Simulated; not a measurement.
Reactions of CH5BFNO, SMILES `NBOCF`.

Gas-phase electronic energies from the program, PBE0-D4/def2-TZVP geometries. CCSD(T)/CBS is the MP2 limit (def2-TZVPP, def2-QZVPP) plus CCSD(T) − MP2 in def2-TZVPP, frozen cores. This one scheme is used for every species. Double bonds are as drawn, so ΔE can hold a change between cis and trans. DFT in def2-TZVPP. def2 core potentials past Kr. For Te outer-core shells are correlated without core-valence functions, which leaves a few kJ/mol of doubt a bond. One conformer a species, not always the lowest.

```csv
reaction,CCSD(T)/CBS(def2) (kcal/mol)
`NBOCF` + `C/C=C\F` → `C/C(BN)=C\F` + `OCF`,20.0
`NBOCF` + `C[CH](C)[AlH][OH]` → `CC(C)BN` + `[OH][AlH][O]CF`,-11.3
`NBOCF` + `OC(F)[SiH3]` → `FCOC(F)[SiH3]` + `NBO`,-2.5
`NBOCF` + `OB[TeH]` → `BOCF` + `NB(O)[TeH]`,?
```

Question: Fill in the missing values. (Best estimate.)

Answer: the program gave: `NBOCF` + `OB[TeH]` → `BOCF` + `NB(O)[TeH]`: +5.9 kcal/mol.

Largest T1 diagnostic: 0.013, for `BOCF`.

Wall-clock times of runs on species here: PBE0-D4/def2-TZVP vibrational analysis (9 runs), 24 s to 3.7 min each. They ran on 2 to 4 threads of various AMD EPYC, Arm Neoverse and Intel Xeon processors (where recorded). Some shared hosts; development build.
